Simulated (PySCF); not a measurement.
PySCF input for Al(H)(F)2(NH3) (AlF2H4N), SMILES N.[AlH]([F])[F] (of its parts, which are bonded in the computed structure), neutral, multiplicity 1, B3LYP/def2-TZVPD. The structure is a stationary point at TPSSh-D3(BJ)/def2-SVP.

```python
import numpy as np
from pyscf import gto, scf, dft, lo
from pyscf.data import radii
from pyscf.prop.polarizability import rks as pol

mol = gto.M(
    atom='''
    Al   -0.30945684    0.44768956    0.00000000
    H    -0.32175267    2.02815101    0.00000001
    F    -0.73606230   -0.35405246    1.42138312
    F    -0.73606230   -0.35405246   -1.42138312
    N     1.65664630   -0.10853667   -0.00000000
    H     2.33462036    0.65870599    0.00000001
    H     1.83133426   -0.68706014    0.82813975
    H     1.83133426   -0.68706013   -0.82813975
    ''',
    basis='def2-TZVPD',
    charge=0,
    spin=0,
    symmetry=True,
    max_memory=1600,
    verbose=4,
)
mf = dft.RKS(mol, xc='b3lyp').density_fit(auxbasis='def2-universal-jkfit')
mf.grids.level = 3
mf.conv_tol = 1e-10
mf.max_cycle = 100
mf.kernel()
mf.analyze()

# [left out here: the lines that compute and print the populations, bond orders and multipoles]
```

Program output:

```
PySCF version 2.14.0

[INPUT] verbose = 4
[INPUT] num. atoms = 8
[INPUT] num. electrons = 42
[INPUT] charge = 0
[INPUT] spin (= nelec alpha-beta = 2S) = 0
[INPUT] symmetry True subgroup None
[INPUT] Mole.unit = angstrom
[INPUT] Symbol           X                Y                Z      unit          X                Y                Z       unit  Magmom
[INPUT]  1 Al    -0.309456840000   0.447689560000   0.000000000000 AA   -0.584788674973   0.846010657227   0.000000000000 Bohr   0.0
[INPUT]  2 H     -0.321752670000   2.028151010000   0.000000010000 AA   -0.608024426148   3.832649948160   0.000000018897 Bohr   0.0
[INPUT]  3 F     -0.736062300000  -0.354052460000   1.421383120000 AA   -1.390956157617  -0.669062183129   2.686024814880 Bohr   0.0
[INPUT]  4 F     -0.736062300000  -0.354052460000  -1.421383120000 AA   -1.390956157617  -0.669062183129  -2.686024814880 Bohr   0.0
[INPUT]  5 N      1.656646300000  -0.108536670000   0.000000000000 AA    3.130607792274  -0.205104580772   0.000000000000 Bohr   0.0
[INPUT]  6 H      2.334620360000   0.658705990000   0.000000010000 AA    4.411793085233   1.244773917710   0.000000018897 Bohr   0.0
[INPUT]  7 H      1.831334260000  -0.687060140000   0.828139750000 AA    3.460720193933  -1.298355495705   1.564957320366 Bohr   0.0
[INPUT]  8 H      1.831334260000  -0.687060130000  -0.828139750000 AA    3.460720193933  -1.298355476808  -1.564957320366 Bohr   0.0

nuclear repulsion = 174.247068433437
point group symmetry = Cs
symmetry origin: [-4.49934693e-10  1.79973914e-09  8.99869555e-10]
symmetry axis x: [1.00000000e+00 1.41049161e-09 4.25335784e-09]
symmetry axis y: [ 1.41049161e-09 -1.00000000e+00  6.80803331e-10]
symmetry axis z: [-4.25335784e-09  6.80803349e-10  1.00000000e+00]
num. orbitals of irrep A' = 117
num. orbitals of irrep A" = 79
number of shells = 76
number of NR pGTOs = 275
number of NR cGTOs = 196
basis = def2-TZVPD
ecp = {}


[settings echo left out]
init E= -499.492241393062
[...]
MO #152 (A' #93), energy= 4.02272906764445 occ= 0
MO #153 (A" #60), energy= 4.19845771056017 occ= 0
MO #154 (A' #94), energy= 4.25022189459889 occ= 0
MO #155 (A" #61), energy= 4.32947497802203 occ= 0
MO #156 (A' #95), energy= 4.34030109399678 occ= 0
MO #157 (A" #62), energy= 4.35989857656095 occ= 0
MO #158 (A' #96), energy= 4.73312852037062 occ= 0
MO #159 (A" #63), energy= 4.77445744725578 occ= 0
MO #160 (A" #64), energy= 4.84315283061892 occ= 0
MO #161 (A' #97), energy= 4.84753213838239 occ= 0
MO #162 (A' #98), energy= 4.87720914865188 occ= 0
MO #163 (A' #99), energy= 5.32723713768986 occ= 0
MO #164 (A" #65), energy= 5.34794548697946 occ= 0
MO #165 (A' #100), energy= 5.72618073238223 occ= 0
MO #166 (A" #66), energy= 6.9070643739643 occ= 0
MO #167 (A" #67), energy= 6.91215621443059 occ= 0
MO #168 (A' #101), energy= 6.91684335250054 occ= 0
MO #169 (A" #68), energy= 6.91816842163325 occ= 0
MO #170 (A' #102), energy= 6.92134444997762 occ= 0
MO #171 (A' #103), energy= 6.93572958232191 occ= 0
MO #172 (A" #69), energy= 6.93649175073365 occ= 0
MO #173 (A' #104), energy= 6.95517303326557 occ= 0
MO #174 (A' #105), energy= 6.96926047610475 occ= 0
MO #175 (A" #70), energy= 6.97597987665196 occ= 0
MO #176 (A" #71), energy= 6.98137510889156 occ= 0
MO #177 (A' #106), energy= 6.98257322993519 occ= 0
MO #178 (A' #107), energy= 6.99654531978342 occ= 0
MO #179 (A" #72), energy= 7.01395433625607 occ= 0
MO #180 (A' #108), energy= 8.21641854930554 occ= 0
MO #181 (A" #73), energy= 8.51396157992762 occ= 0
MO #182 (A' #109), energy= 8.52752987544934 occ= 0
MO #183 (A" #74), energy= 8.53059499444669 occ= 0
MO #184 (A' #110), energy= 8.54325919687113 occ= 0
MO #185 (A' #111), energy= 8.5904373423062 occ= 0
MO #186 (A' #112), energy= 8.62003214119095 occ= 0
MO #187 (A" #75), energy= 8.63739740397518 occ= 0
MO #188 (A" #76), energy= 8.66809943113297 occ= 0
MO #189 (A" #77), energy= 8.73417948780908 occ= 0
MO #190 (A' #113), energy= 8.97796948928227 occ= 0
MO #191 (A' #114), energy= 9.56548223262027 occ= 0
MO #192 (A' #115), energy= 9.6114227437634 occ= 0
MO #193 (A" #78), energy= 9.80390458136917 occ= 0
MO #194 (A' #116), energy= 31.9040558219523 occ= 0
MO #195 (A" #79), energy= 57.1454807391814 occ= 0
MO #196 (A' #117), energy= 57.1836305186575 occ= 0
 ** Mulliken pop on meta-lowdin orthogonal AOs  **
 ** Mulliken pop  **
pop of  0 Al 1s           1.99997
pop of  0 Al 2s           1.99938
pop of  0 Al 3s           0.70311
pop of  0 Al 4s           0.00542
pop of  0 Al 5s           0.00023
pop of  0 Al 6s           0.00036
pop of  0 Al 2px          1.99978
pop of  0 Al 2py          1.99983
pop of  0 Al 2pz          1.99984
pop of  0 Al 3px          0.29257
pop of  0 Al 3py          0.56662
pop of  0 Al 3pz          0.27617
pop of  0 Al 4px          0.00451
pop of  0 Al 4py          0.00812
pop of  0 Al 4pz          0.00853
pop of  0 Al 5px          0.00023
pop of  0 Al 5py          0.00048
pop of  0 Al 5pz          0.00020
pop of  0 Al 6px          0.00026
pop of  0 Al 6py          0.00046
pop of  0 Al 6pz          0.00079
pop of  0 Al 3dxy         0.00284
pop of  0 Al 3dyz         0.00613
pop of  0 Al 3dz^2        0.01015
pop of  0 Al 3dxz         0.00716
pop of  0 Al 3dx2-y2      0.00866
pop of  0 Al 4dxy         0.00042
pop of  0 Al 4dyz         0.00098
pop of  0 Al 4dz^2        0.00109
pop of  0 Al 4dxz         0.00073
pop of  0 Al 4dx2-y2      0.00078
pop of  0 Al 5dxy         0.00081
pop of  0 Al 5dyz         0.00180
pop of  0 Al 5dz^2        0.00221
pop of  0 Al 5dxz         0.00146
pop of  0 Al 5dx2-y2      0.00179
pop of  0 Al 4f-3         0.00063
pop of  0 Al 4f-2         0.00046
pop of  0 Al 4f-1         0.00070
pop of  0 Al 4f+0         0.00174
pop of  0 Al 4f+1         0.00079
pop of  0 Al 4f+2         0.00072
pop of  0 Al 4f+3         0.00011
pop of  1 H 1s            1.19658
pop of  1 H 2s            0.00124
pop of  1 H 3s            0.00134
pop of  1 H 2px           0.00039
pop of  1 H 2py           0.00229
pop of  1 H 2pz           0.00041
pop of  1 H 3px           0.00047
pop of  1 H 3py           0.00119
pop of  1 H 3pz           0.00053
pop of  2 F 1s            1.99996
pop of  2 F 2s            1.84213
pop of  2 F 3s            0.00185
pop of  2 F 4s            0.00078
pop of  2 F 5s            0.00086
pop of  2 F 6s            0.00051
pop of  2 F 2px           1.92379
pop of  2 F 2py           1.91322
pop of  2 F 2pz           1.88127
pop of  2 F 3px           0.00304
pop of  2 F 3py           0.00400
pop of  2 F 3pz           0.00197
pop of  2 F 4px           0.00051
pop of  2 F 4py           0.00076
pop of  2 F 4pz           0.00097
pop of  2 F 5px           0.00108
pop of  2 F 5py           0.00097
pop of  2 F 5pz           0.00071
pop of  2 F 3dxy          0.00051
pop of  2 F 3dyz          0.00202
pop of  2 F 3dz^2         0.00185
pop of  2 F 3dxz          0.00127
pop of  2 F 3dx2-y2       0.00045
pop of  2 F 4dxy          0.00021
pop of  2 F 4dyz          0.00065
pop of  2 F 4dz^2         0.00061
pop of  2 F 4dxz          0.00037
pop of  2 F 4dx2-y2       0.00025
pop of  2 F 5dxy          0.00011
pop of  2 F 5dyz          0.00011
pop of  2 F 5dz^2         0.00032
pop of  2 F 5dxz          0.00005
pop of  2 F 5dx2-y2       0.00032
pop of  2 F 4f-3          0.00000
pop of  2 F 4f-2          0.00002
pop of  2 F 4f-1          0.00005
pop of  2 F 4f+0          0.00002
pop of  2 F 4f+1          0.00002
pop of  2 F 4f+2          0.00002
pop of  2 F 4f+3          0.00000
pop of  3 F 1s            1.99996
pop of  3 F 2s            1.84213
pop of  3 F 3s            0.00185
pop of  3 F 4s            0.00078
pop of  3 F 5s            0.00086
pop of  3 F 6s            0.00051
pop of  3 F 2px           1.92379
pop of  3 F 2py           1.91322
pop of  3 F 2pz           1.88127
pop of  3 F 3px           0.00304
pop of  3 F 3py           0.00400
pop of  3 F 3pz           0.00197
pop of  3 F 4px           0.00051
pop of  3 F 4py           0.00076
pop of  3 F 4pz           0.00097
pop of  3 F 5px           0.00108
pop of  3 F 5py           0.00097
pop of  3 F 5pz           0.00071
pop of  3 F 3dxy          0.00051
pop of  3 F 3dyz          0.00202
pop of  3 F 3dz^2         0.00185
pop of  3 F 3dxz          0.00127
pop of  3 F 3dx2-y2       0.00045
pop of  3 F 4dxy          0.00021
pop of  3 F 4dyz          0.00065
pop of  3 F 4dz^2         0.00061
pop of  3 F 4dxz          0.00037
pop of  3 F 4dx2-y2       0.00025
pop of  3 F 5dxy          0.00011
pop of  3 F 5dyz          0.00011
pop of  3 F 5dz^2         0.00032
pop of  3 F 5dxz          0.00005
pop of  3 F 5dx2-y2       0.00032
pop of  3 F 4f-3          0.00000
pop of  3 F 4f-2          0.00002
pop of  3 F 4f-1          0.00005
pop of  3 F 4f+0          0.00002
pop of  3 F 4f+1          0.00002
pop of  3 F 4f+2          0.00002
pop of  3 F 4f+3          0.00000
pop of  4 N 1s            1.99991
pop of  4 N 2s            1.33659
pop of  4 N 3s            0.00108
pop of  4 N 4s            0.00229
pop of  4 N 5s            0.00083
pop of  4 N 6s            0.00014
pop of  4 N 2px           1.55766
pop of  4 N 2py           1.31209
pop of  4 N 2pz           1.27475
pop of  4 N 3px           0.00306
pop of  4 N 3py           0.00157
pop of  4 N 3pz           0.00111
pop of  4 N 4px           0.00062
pop of  4 N 4py           0.00029
pop of  4 N 4pz           0.00035
pop of  4 N 3dxy          0.00136
pop of  4 N 3dyz          0.00133
pop of  4 N 3dz^2         0.00064
pop of  4 N 3dxz          0.00116
pop of  4 N 3dx2-y2       0.00034
pop of  4 N 4dxy          0.00032
pop of  4 N 4dyz          0.00036
pop of  4 N 4dz^2         0.00042
pop of  4 N 4dxz          0.00063
pop of  4 N 4dx2-y2       0.00029
pop of  4 N 5dxy          0.00067
pop of  4 N 5dyz          0.00077
pop of  4 N 5dz^2         0.00075
pop of  4 N 5dxz          0.00049
pop of  4 N 5dx2-y2       0.00060
pop of  4 N 4f-3          0.00019
pop of  4 N 4f-2          0.00001
pop of  4 N 4f-1          0.00104
pop of  4 N 4f+0          0.00001
pop of  4 N 4f+1          0.00005
pop of  4 N 4f+2          0.00006
pop of  4 N 4f+3          0.00031
pop of  5 H 1s            0.72549
pop of  5 H 2s            0.00385
pop of  5 H 3s            0.00390
pop of  5 H 2px           0.00124
pop of  5 H 2py           0.00110
pop of  5 H 2pz           0.00005
pop of  5 H 3px           0.00024
pop of  5 H 3py           0.00033
pop of  5 H 3pz           0.00057
pop of  6 H 1s            0.71874
pop of  6 H 2s            0.00375
pop of  6 H 3s            0.00393
pop of  6 H 2px           0.00100
pop of  6 H 2py           0.00053
pop of  6 H 2pz           0.00093
pop of  6 H 3px           0.00046
pop of  6 H 3py           0.00054
pop of  6 H 3pz           0.00032
pop of  7 H 1s            0.71874
pop of  7 H 2s            0.00375
pop of  7 H 3s            0.00393
pop of  7 H 2px           0.00100
pop of  7 H 2py           0.00053
pop of  7 H 2pz           0.00093
pop of  7 H 3px           0.00046
pop of  7 H 3py           0.00054
pop of  7 H 3pz           0.00032
 [note: PySCF takes these on meta-Lowdin orbitals]
 ** Mulliken atomic charges  **
charge of    0Al =      1.08097
charge of    1H =     -0.20444
charge of    2F =     -0.58762
charge of    3F =     -0.58762
charge of    4N =     -0.50412
charge of    5H =      0.26324
charge of    6H =      0.26979
charge of    7H =      0.26979
Dipole moment(X, Y, Z, Debye):  5.86596, -0.19262,  0.00000
Mulliken charges [ 0.5516 -0.1357 -0.3954 -0.3954 -0.5432  0.3243  0.2968  0.2968] spin [0. 0. 0. 0. 0. 0. 0. 0.]
lowdin charges [ 0.1644 -0.0761 -0.2336 -0.2336  0.0981  0.0913  0.0948  0.0948] spin [0. 0. 0. 0. 0. 0. 0. 0.]
meta_lowdin charges [ 1.081  -0.2044 -0.5876 -0.5876 -0.5041  0.2632  0.2698  0.2698] spin [0. 0. 0. 0. 0. 0. 0. 0.]
IAO charges [ 1.2268 -0.2722 -0.6095 -0.6095 -0.6407  0.2977  0.3037  0.3037] spin [0. 0. 0. 0. 0. 0. 0. 0.]
bond order Al1-H2: Mayer 0.917, Wiberg (Lowdin) 0.795
bond order Al1-F3: Mayer 0.905, Wiberg (Lowdin) 1.628
bond order H2-F3: Mayer 0.005, Wiberg (Lowdin) 0.118
bond order Al1-F4: Mayer 0.905, Wiberg (Lowdin) 1.628
bond order H2-F4: Mayer 0.005, Wiberg (Lowdin) 0.118
bond order F3-F4: Mayer 0.021, Wiberg (Lowdin) 0.139
bond order Al1-N5: Mayer 0.651, Wiberg (Lowdin) 0.724
bond order F3-N5: Mayer 0.005, Wiberg (Lowdin) 0.143
bond order F4-N5: Mayer 0.005, Wiberg (Lowdin) 0.143
bond order N5-H6: Mayer 0.899, Wiberg (Lowdin) 1.011
bond order N5-H7: Mayer 0.909, Wiberg (Lowdin) 1.000
bond order H6-H7: Mayer 0.022, Wiberg (Lowdin) 0.108
bond order N5-H8: Mayer 0.909, Wiberg (Lowdin) 1.000
bond order H6-H8: Mayer 0.022, Wiberg (Lowdin) 0.108
bond order H7-H8: Mayer 0.022, Wiberg (Lowdin) 0.106
dipole / D [ 5.866  -0.1926  0.    ] traceless quadrupole (Buckingham) / D A [[13.0186 -2.6254  0.    ]
 [-2.6254 -3.7525 -0.    ]
 [ 0.     -0.     -9.2661]]
ESP charges [ 1.1216 -0.3434 -0.5029 -0.5029 -0.8334  0.3365  0.3622  0.3622]
Isotropic polarizability 37.2719422222
Polarizability anisotropy 2.94286456264
```

Self-consistency was reached. The polarizabilities are in bohr³. The printed anisotropy is formed from the diagonal elements alone (38.91, 37.39, 35.51); in these axes the tensor also has an xy element of −1.30, so the true, rotation-invariant anisotropy is larger than the printed one.
